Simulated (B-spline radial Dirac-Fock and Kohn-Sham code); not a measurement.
# Form factor and incoherent scattering function of No⁹⁶⁺

System: nobelium as No⁹⁶⁺ in the configuration [He] 2s2 2p2.

Input file task.json (cfg lists n, l and occupation; rrms is the nuclear radius in fm):

```json
{"items": [{
  "Z": 102,
  "q": 96,
  "cfg": [[1, 0, 2], [2, 0, 2], [2, 1, 2]],
  "A": 259,
  "rrms": 5.8989,
  "do": ["scatter"],
  "s": [0.0, 0.05, 0.1, 0.15, 0.2, 0.25, 0.3, 0.35, 0.4, 0.45, 0.5, 0.6, 0.7, 0.8, 0.9, 1.0, 1.1, 1.2, 1.4, 1.6, 1.8, 2.0, 2.5, 3.0, 3.5, 4.0, 5.0, 6.0],
  "pz": [0, 0.1, 0.14, 0.19, 0.26, 0.36, 0.49, 0.68, 0.93, 1.3, 1.8, 2.4, 3.4, 4.6, 6.3, 8.7, 12.0, 17.0, 23.0, 31.0, 43.0],
  "hv_scatter": [1000, 2000, 8047.8, 17479.3, 30000, 50000, 500000, 1000000]
}]}
```

Run with: `python xray_run.py task.json out`

The computed values come from a radial finite-basis atomic code: Dirac-Fock densities. f₀ is the Fourier transform of the spherical electron density, S the Waller-Hartree incoherent function, and s = sin θ/λ.

```csv
s (Å⁻¹),f₀,S
0,6.000,0.000
0.05,6.000,0.000
0.1,5.999,0.001
0.15,5.998,0.003
0.2,5.997,0.005
0.25,5.995,0.007
0.3,5.993,0.010
0.35,5.991,0.014
0.4,5.988,0.018
0.45,5.984,0.023
0.5,5.981,0.029
0.6,5.972,0.041
0.7,5.962,0.056
0.8,5.951,0.073
0.9,5.938,0.092
1,5.923,0.114
1.1,5.907,0.137
1.2,5.890,0.163
1.4,5.851,0.220
1.6,5.807,0.284
1.8,5.757,0.356
2,5.702,0.434
2.5,5.546,0.656
3,5.363,0.908
3.5,5.160,1.179
4,4.942,1.462
5,4.478,2.030
6,4.009,2.559
```

f₀ starts at the number of electrons, 6. The sum of ⟨r²⟩ over the electrons is 0.01052 bohr².
